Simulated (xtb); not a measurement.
Cl4Hf, charge +1, doublet, at a GFN2-xTB geometry (such geometries of metal compounds can be far from the true shape) (the multiplicity is a formal guess); GFN2-xTB (xtb).

A correct input:

xtb was given this input:
```
$ xtb mol.xyz --gfn 2 --chrg 1 --uhf 1 --json

# file mol.xyz
5

Hf     0.08059217     0.15974524    -0.31583395
Cl     1.88800078    -1.40121046    -0.41401023
Cl     0.89132428     0.80531236     1.70529365
Cl    -1.81572992     1.54446166     0.13078682
Cl    -1.30492670    -1.62513166    -0.08442056
```

It converges to -19.34469 Eh.

Edit:
```diff
-$ xtb mol.xyz --gfn 2 --chrg 1 --uhf 1 --json
+$ xtb mol.xyz --gfn 2 --chrg 1 --uhf 1 --charge=0 --json
```

Problem. Predict the outcome of the edited job.

Solution. An option is misspelt. The program ignores the option; the run is otherwise unchanged.

Edit:
```diff
 5
-
```

Problem. What does the program do after this edit?

Solution. The XYZ file lacks its comment line. The program stops before any SCF cycle: `-1- Error: Atom number missmatch in xyz file`.

Edit:
```diff
-$ xtb mol.xyz --gfn 2 --chrg 1 --uhf 1 --json
+$ xtb mol.xyz --gfn 2 --uhf 1 --json
+# file .CHRG
+2
+
```

Problem. Predict the outcome of the edited job.

Solution. A .CHRG file left from another job sets the charge, as no --chrg was typed. The run ends without an error, but with the wrong result: -18.63216 Eh against -19.34469 Eh for the correct input (447.1 kcal/mol). Signs: gap 0.02 eV in place of 2.65 eV; gradient norm 0.014 Eh/bohr in place of 0.000 Eh/bohr.

Edit:
```diff
-Cl     0.89132428     0.80531236     1.70529365
+CI    0.89132428    0.80531236    1.70529365
```

Problem. What happens when this is run?

Solution. The element symbol of atom 3 was typed as CI. The program stops before any SCF cycle: `-1- Error: Cannot map symbol to atomic number`.
